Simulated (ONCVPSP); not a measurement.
## Logarithmic derivatives: Am (Z = 95), ONCV

- Element: Am (Z = 95)
- Generator: ONCVPSP 4.0.1
- Type: optimised norm-conserving Vanderbilt (ONCV)
- Functional: PW91
- Relativity: fully relativistic
- Frozen core: [Xe] 4f14
- Valence charge: 27
- Reference configuration: 5d10 5f7 6s2 6p6 6d1 7s1
- Partial waves: 6s+7s: rc 1.90 bohr, ncon 4, nbas 8, qcut 5.2 1/bohr, 2 projectors; 6p: rc 1.40 bohr, ncon 3, nbas 6, qcut 4.9 1/bohr, 1 projector; 5d+6d: rc 1.35 bohr, ncon 5, nbas 9, qcut 12.4 1/bohr, 2 projectors; 5f: rc 1.05 bohr, ncon 4, nbas 7, qcut 9.4 1/bohr, 3 projectors, debl 2.4 Ha
- Local potential: polynomial inside 0.85 bohr (lpopt 5, dvloc0 4 Ha)
- Core correction: Teter function fitted to the true core (icmod 2), fcfact 0.5

Open shells are filled in proportion to 2j + 1.

The phase is arctan(r·R′/R) of the radial function R(r), unwrapped; energies in Ha, scanned from -6 to 5 Ha. A pole is an energy at which the radial function vanishes at the test radius. The pseudo phase is shifted by a multiple of π to meet the all-electron one at the reference energy, and phase errors are pseudo minus all-electron; the curves can meet again beyond the range given. Levels narrower than the energy grid can be missing from the lists of poles.

Q: For each channel, where are the poles, and over which energies does the pseudopotential scatter like the atom?

A:

```
channel  radius (bohr)  reference energy (Ha)  poles, all-electron  poles, pseudo  unbroken range about the reference energy with phases within 0.05 rad  phase error 1 Ha above the reference energy (rad)
      s           1.93                  -0.14                -1.15    -1.15, 4.62                                                              below 4.0                                             -0.001
   p3/2           1.42                  -0.74                 none           2.80                                                            -4.8 to 0.9                                             -0.027
   p1/2           1.42                  -1.12                 3.62           2.69                                                              below 2.8                                             -0.005
   d5/2           1.37                  -0.03                -3.26          -3.26                                                        the whole range                                             +0.000
   d3/2           1.37                  -0.05                -3.74          -3.74                                                        the whole range                                             +0.000
   f7/2           1.07                  -0.06                 5.00           5.00                                                        the whole range                                             -0.000
   f5/2           1.07                  -0.10                 4.78           4.78                                                        the whole range                                             -0.000
```

Note: ghosts flagged at negative energy: s at -555.7 eV, p3/2 at -332.1 eV, p1/2 at -274.8 eV, f5/2 at -226.3 eV; GHOST(+) flagged for f7/2 at 83.1 eV, s at 129.5 eV. A true bound ghost makes a file unfit for plane-wave use.

Phases in the s channel:

```
E (Ha)  all-electron  pseudo
 -5.96         1.354   1.354
 -5.68         1.344   1.344
 -5.40         1.332   1.332
 -5.12         1.319   1.318
 -4.84         1.302   1.302
 -4.56         1.282   1.282
 -4.28         1.257   1.257
 -4.00         1.225   1.225
 -3.72         1.180   1.180
 -3.44         1.114   1.114
 -3.16         1.006   1.006
 -2.88         0.800   0.800
 -2.60         0.326   0.325
 -2.32        -0.539  -0.539
 -2.04        -1.108  -1.108
 -1.76        -1.353  -1.353
 -1.48        -1.480  -1.480
 -1.20        -1.560  -1.560
 -0.92        -1.618  -1.618
 -0.64        -1.666  -1.666
 -0.36        -1.710  -1.710
 -0.08        -1.754  -1.754
  0.20        -1.801  -1.801
  0.48        -1.857  -1.857
  0.76        -1.928  -1.929
  1.04        -2.026  -2.027
  1.32        -2.173  -2.177
  1.60        -2.417  -2.427
  1.88        -2.830  -2.857
  2.16        -3.386  -3.431
  2.44        -3.842  -3.885
  2.72        -4.114  -4.152
  3.00        -4.275  -4.309
  3.28        -4.377  -4.410
  3.56        -4.447  -4.483
  3.84        -4.498  -4.540
  4.12        -4.537  -4.590
  4.40        -4.568  -4.645
  4.68        -4.593  -4.739
  4.96        -4.615  -5.594
```

The phases are scanned on a grid, which can step over a narrow ghost, so a range of agreement may be shorter than given.

Run time: the ONCVPSP run behind this took 12 s (wall time) on one thread (processor not recorded).
